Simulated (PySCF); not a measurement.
Predicted microwave data (PySCF, PBE0-D3(BJ)/def2-SVP geometry optimisation, gas phase) for one isomer of C10H12:

* Rotational constants: A = 2062, B = 943.6, C = 683.5 MHz
* Dipole components: |μa| = 0.47 D, |μb| = 0.10 D, |μc| = 0.02 D
* Inertial defect: -41.28 u·Å²
* κ: -0.62

**Question.** Which structure is it? (One computed conformer of each.)
A. `[CH2:1]=[CH:2][c:3]1[cH:4][cH:5][cH:6][c:7]([CH2:8][CH3:9])[cH:10]1` with C1–C2–C3–C4 179°, C6–C7–C8–C9 -90° (3-ethylstyrene)
B. `[CH2:1]=[C:2]([CH3:3])[CH2:4][C:5]#[C:6][C@H:7]1[CH2:8][C:9]1=[CH2:10]` with C1–C2–C4–C5 122°
C. `[cH:1]1[cH:2][cH:3][c:4]([CH:5]2[CH2:6][CH2:7][CH2:8]2)[cH:9][cH:10]1` with C3–C4–C5–C6 -55°, C4–C5–C6–C7 144°, C5–C6–C7–C8 -20°, C6–C7–C8–C5 20°, C4–C5–C8–C7 -144°
D. `[CH2:1]=[CH:2][c:3]1[cH:4][cH:5][cH:6][cH:7][c:8]1[CH2:9][CH3:10]` with C1–C2–C3–C4 -27°, C7–C8–C9–C10 102° (o-ethylstyrene)

**Answer.** A. It is C=Cc1cccc(CC)c1, an asymmetric top, point group C1. The candidates at the same level (rigid rotor, commonest isotopes):

```csv
SMILES,A (MHz),B (MHz),C (MHz),μa (D),μb (D),μc (D),Δ (u·Å²),point group,rotor
C=Cc1cccc(CC)c1,2062,943.6,683.5,0.47,0.10,0.02,-41.28,C1,asymmetric top
C=Cc1ccccc1CC,1614,1350,786.5,0.23,0.30,0.01,-44.89,C1,asymmetric top
c1ccc(C2CCC2)cc1,3644,787.8,720.3,0.31,0.03,0.00,-78.50,–,near-prolate asymmetric top
C=C(C)CC#C[C@H]1CC1=C,2924,531.7,516.0,0.32,0.35,0.06,-143.85,C1,near-prolate asymmetric top
```

`C=Cc1ccccc1CC` has B 43 % too high; `c1ccc(C2CCC2)cc1` has A 77 % too high; `C=C(C)CC#C[C@H]1CC1=C` has B 44 % too low. No structure here is proved a minimum.

Time and hardware: 4 timed runs behind this (PBE0-D3(BJ)/def2-SVP geometry optimisation; inputs of 22 atoms) took 83 s to 12 min of wall time each, on one thread (processor not recorded).
